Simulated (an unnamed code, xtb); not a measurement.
**Relative energy of two structures of CH4CuFNSi+**

Structure X: a singlet given by its coordinates. Structure Y: a singlet given by its coordinates. Both are isolated ions in the gas phase, relaxed with B3LYP/6-31G*.

X (Å):

```xyz
9

C     1.4947   -1.1747    0.1206
Cu    1.1290    2.4423   -1.1738
F    -0.3007   -0.1582    2.1368
N     0.3666    1.7330    0.2534
Si    0.5039    0.2088    0.8222
H     0.8312   -2.0137   -0.1200
H     2.0330   -0.8714   -0.7809
H     2.2140   -1.5255    0.8701
H    -0.2357    2.3672    0.7830
```

Close contacts (Å): C1–Si5 1.84, Cu2–N4 1.77, Cu2–Si5 3.06, F3–Si5 1.58, N4–Si5 1.63, C1–H6 1.10, C1–H7 1.09, C1–H8 1.10, N4–H9 1.02.

Y (Å):

```xyz
9

C    -0.6109   -0.5772    0.4482
Cu   -0.5406    0.9385   -0.5997
F     2.0171   -0.9337   -0.8036
N     2.1289    0.3088    1.5915
Si    1.1647   -0.3581    0.4057
H    -1.0098   -1.4299   -0.1072
H    -1.1121   -0.3966    1.4026
H     1.7945    0.5583    2.5161
H     3.1282    0.4462    1.4752
```

Close contacts (Å): C1–Cu2 1.84, C1–Si5 1.79, Cu2–Si5 2.37, F3–Si5 1.59, N4–Si5 1.67, C1–H6 1.09, C1–H7 1.09, N4–H8 1.01, N4–H9 1.02.

Task: Estimate which is lower in electronic energy at CCSD(T)/def2-SVP + ΔMP2/def2-TZVPP, and by roughly how much.

Result: The CCSD(T)/def2-SVP + ΔMP2/def2-TZVPP calculation puts structure X lower, by 27.3 kJ/mol.

How the difference moves with the method:

```tsv
level	geometry	E(Y) − E(X) (kJ/mol)	departure from the last row (kJ/mol)	job, with rough time for the two
B3LYP/6-31G*	B3LYP/6-31G*	+3.7	−23.6	optimisation, 65 s
HF/def2-SVP	B3LYP/6-31G*	+89.6	+62.4	part of the CCSD(T) run
MP2/def2-SVP	B3LYP/6-31G*	+33.1	+5.9	part of the CCSD(T) run
CCSD(T)/def2-SVP	B3LYP/6-31G*	+39.7	+12.4	single point
CCSD(T)/def2-SVP + ΔMP2/def2-TZVPP	B3LYP/6-31G*	+27.3		single point, 62 s
```

None of the levels shown reverses the order. The largest departure from CCSD(T)/def2-SVP + ΔMP2/def2-TZVPP is that of HF/def2-SVP, 62.4 kJ/mol. Levels run at GFN2-xTB geometries aren't shown. The last row adds to CCSD(T) the change of the MP2 difference between the two basis sets, here −12.4 kJ/mol.

With harmonic frequencies from B3LYP/6-31G* (ideal gas, rigid rotor, one conformer each, 400 K, 1 atm): the zero-point term adds +0.1 kJ/mol; ΔH is +26.9 and ΔG +32.8 kJ/mol.

The T1 diagnostic of structures X and Y is large, so the coupled-cluster value is less sure. The correlated steps freeze 13 core orbitals; the last core shell of Cu is correlated, in a basis made for valence electrons. Mirror images aren't counted in ΔG. Run with the unnamed code; the last row on 2 threads of Arm Neoverse V1 on a shared host.
